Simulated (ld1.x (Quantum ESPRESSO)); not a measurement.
## Bk PAW: all-electron and pseudo phase curves

* Element: berkelium
* Generator: ld1.x (Quantum ESPRESSO) 7.5
* Type: PAW
* Functional: BLYP
* Relativity: fully relativistic
* Frozen core: [Xe] 4f14 5d10
* Valence charge: 19
* Reference configuration: 5f9 6s2 6p6 6d0 7s1 7p0 (charge +1)
* Partial waves: 6s (bound): rcut 1.70, rcutus 1.95 bohr; 7s (bound): rcut 1.70, rcutus 1.95 bohr; 6p (bound): rcut 2.60, rcutus 3.30 bohr; 7p (bound, empty): rcut 2.60, rcutus 3.30 bohr; 6d (bound, empty): rcut 3.30, rcutus 3.80 bohr; 6d channel at 1.75 Ry: rcut 3.30, rcutus 3.80 bohr; 5f (bound): rcut 1.10, rcutus 1.25 bohr; 5f channel at 0.8 Ry: rcut 1.10, rcutus 1.25 bohr
* Local potential: all-electron potential smoothed inside 3.10 bohr (lloc = -1)
* Core correction: Bessel-smoothed model core inside 0.85 bohr
* Augmentation charge: PSQ, inside the norm-conserving radii

Open shells are filled in proportion to 2j + 1 (rel_dist='average').

The phase is arctan(r·u′/u) with u = r·R(r), unwrapped; energies in Ry, scanned from -6 to 5 Ry. A pole is an energy at which the radial function vanishes at the test radius. The pseudo phase is shifted by a multiple of π to meet the all-electron one at the reference energy, and phase errors are pseudo minus all-electron; the curves can meet again beyond the range given. Levels narrower than the energy grid can be missing from the lists of poles.

```csv
channel,radius (bohr),reference energy (Ry),"poles, all-electron","poles, pseudo",unbroken range about the reference energy with phases within 0.05 rad,phase error 1 Ry above the reference energy (rad)
p1/2,4.08,-0.44,"-2.89, 0.52, 4.35","-2.89, 0.62, 2.84",below 1.1,+0.022
p3/2,4.08,-0.36,"-1.99, 0.99","-1.99, 0.68, 3.35",below 0.5,-0.065
d3/2,4.08,-0.51,"-0.28, 2.38","-0.28, 2.35",below 0.6,-0.031
d5/2,4.08,-0.47,"-0.19, 2.51","-0.20, 2.46",below 0.7,-0.026
f5/2,4.08,-0.78,"-0.76, 1.52, 4.81","-0.76, 1.52, 4.95",below 2.8,+0.000
f7/2,4.08,-0.67,"-0.66, 1.55, 4.86","-0.66, 1.55",below 2.8,+0.000
```

The ghost test of this file was not conclusive.

Phases in the d5/2 channel:

| E (Ry) | all-electron | pseudo |
| --- | --- | --- |
| -6.00 | 1.467 | 1.467 |
| -5.48 | 1.462 | 1.462 |
| -4.96 | 1.456 | 1.455 |
| -4.44 | 1.448 | 1.448 |
| -3.92 | 1.439 | 1.439 |
| -3.40 | 1.428 | 1.428 |
| -2.88 | 1.413 | 1.413 |
| -2.36 | 1.393 | 1.392 |
| -1.84 | 1.360 | 1.359 |
| -1.32 | 1.297 | 1.295 |
| -0.80 | 1.050 | 1.045 |
| -0.28 | -1.481 | -1.484 |
| 0.24 | -1.800 | -1.811 |
| 0.76 | -2.363 | -2.428 |
| 1.28 | -4.279 | -4.290 |
| 1.80 | -4.588 | -4.588 |
| 2.32 | -4.688 | -4.692 |
| 2.84 | -4.752 | -4.771 |
| 3.36 | -4.818 | -4.914 |
| 3.88 | -4.939 | -6.840 |
| 4.40 | -5.583 | -7.700 |
| 4.92 | -7.488 | -7.795 |

The calculation behind this took 14 s of wall time on one thread (processor not recorded).
